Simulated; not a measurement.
Reactions of C8H14O2, SMILES `CCCC(C(C)=O)C(C)=O`.

Program: an electronic-structure code. Geometries: PBE0-D4/def2-TZVP. ΔE: electronic, gas phase. CCSD(T)/CBS adds triple-zeta CCSD(T) − MP2 to the extrapolated MP2 energy (def2 sets, frozen cores). This one scheme is used for every species, atoms too. DFT in def2-TZVPP. B3LYP here is the variant with VWN-RPA as its local correlation; programs differ in this. Open shells (•) are unrestricted, without spin–orbit coupling. Spin–orbit coupling would lower the free atoms: a little for C, O. def2 core potentials past Kr. For Ge, I, Se, Ti outer-core shells are correlated without core-valence functions, so the limit isn't a true one: a few kJ/mol of doubt a bond, and 10 to 20 or more in all where bonds break to atoms. Scalar relativity is left out up to krypton. Each species was taken in one conformer, which may not be the lowest.

```
                                                                                          reaction  CCSD(T)/CBS(def2) (kJ/mol)
                                            `CCCC(C(C)=O)C(C)=O` + HI → `CCI` + `CC(=O)C(C)C(C)=O`                          -4
                                           `CCCC(C(C)=O)C(C)=O` + CH₄ → `CCC(C(C)=O)C(C)=O` + `CC`                           ?
                                             `CCCC(C(C)=O)C(C)=O` + H₂ → `CC(=O)C(C)C(C)=O` + `CC`                         -59
                                            `CCCC(C(C)=O)C(C)=O` + HCl → `CCCCl` + `CC(=O)CC(C)=O`                          21
`CCCC(C(C)=O)C(C)=O` + `[OH][Ti]([F])([F])[SeH]` → `C[O][Ti]([F])([F])[SeH]` + `CCC(C(C)=O)C(C)=O`                          34
                       `CCCC(C(C)=O)C(C)=O` + `N[BH][GeH3]` → `CN[BH][GeH3]` + `CCC(C(C)=O)C(C)=O`                          30
                                                        `CCCC(C(C)=O)C(C)=O` → 8 C• + 14 H• + 2 O•                           ?
                                               `CCCC(C(C)=O)C(C)=O` + H₂ → `CC(=O)CC(C)=O` + `CCC`                         -54
                                    `CCCC(C(C)=O)C(C)=O` → `CCC(C(C)=O)C(C)=O` + `[CH2]` (triplet)                           ?
                                             `CCCC(C(C)=O)C(C)=O` + H₂ → `CCC(C(C)=O)C(C)=O` + CH₄                         -68
```

(1) Fill in the missing values. (Estimate.)

Largest T1 diagnostic: 0.023, for `[OH][Ti]([F])([F])[SeH]`.

## Answers

(1) The calculation gave: `CCCC(C(C)=O)C(C)=O` + CH₄ → `CCC(C(C)=O)C(C)=O` + `CC`: +8.3 kJ/mol; `CCCC(C(C)=O)C(C)=O` → 8 C• + 14 H• + 2 O•: +10125.8 kJ/mol; `CCCC(C(C)=O)C(C)=O` → `CCC(C(C)=O)C(C)=O` + `[CH2]` (triplet): +434.9 kJ/mol.

Wall-clock times of runs on species here (2 to 24 atoms): PBE0-D4/def2-TZVPP single point (17 runs), 0.05 to 16 s each on 2 to 5 threads, plus one NVIDIA H100 GPU for 5 of the runs; PBE0-D4/def2-TZVP relaxation (17 runs), 0.15 s to 2.6 min each on 2 to 5 threads, plus one NVIDIA H100 GPU for 6 of the runs; PBE0-D4/def2-TZVP vibrational analysis (10 runs), 0.15 s to 3.3 min each on 2 to 4 threads; CCSD(T)/def2-TZVPP single point (17 runs), 0.1 s to 7.6 min each on 2 to 5 threads, plus one NVIDIA H100 GPU for 6 of the runs. They ran on various AMD EPYC, Arm Neoverse and Intel Xeon processors (where recorded). Some hosts and some GPUs were shared, and the program was a development build.
